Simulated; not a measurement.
Task: Species: No. Configuration: [Rn] 5f14 7s1 7f1 (not the ground configuration). All-electron calculation, Dirac Kohn-Sham, PBE, spin-unpolarised, spherical densities, point nucleus; open shells are shared between the two j in proportion to 2j + 1. Program: a radial shooting solver on a logarithmic mesh with Libxc functionals.

Spin-orbit splittings of the eigenvalues, e(l+1/2) - e(l-1/2), with zeta = 2 splitting/(2l+1) and mean radii in bohr:

| shell | occ. | splitting (eV) | zeta (eV) | <r> j=l-1/2 | <r> j=l+1/2 |
|---|---|---|---|---|---|
| 2p | 6 | 6500 | 4333 | 0.03802 | 0.04974 |
| 3p | 6 | 1538 | 1025 | 0.1168 | 0.1377 |
| 3d | 10 | 290.0 | 116.0 | 0.1180 | 0.1240 |
| 4p | 6 | 421.3 | 280.8 | 0.2665 | 0.3060 |
| 4d | 10 | 73.67 | 29.47 | 0.2991 | 0.3103 |
| 4f | 14 | 20.71 | 5.916 | 0.2921 | 0.2974 |
| 5p | 6 | 110.9 | 73.91 | 0.5611 | 0.6439 |
| 5d | 10 | 16.21 | 6.485 | 0.7009 | 0.7290 |
| 5f | 14 | 2.333 | 0.6666 | 1.036 | 1.081 |
| 6p | 6 | ? | ? | 1.348 | 1.647 |
| 7f | 1 | 0.0002745 | 0.00007843 | 28.82 | 28.80 |

Estimate the 6p splitting.

Result: 16.54 eV (zeta = 11.03 eV).

Timing: the run behind this took 0.44 s of wall time on one thread (processor not recorded).
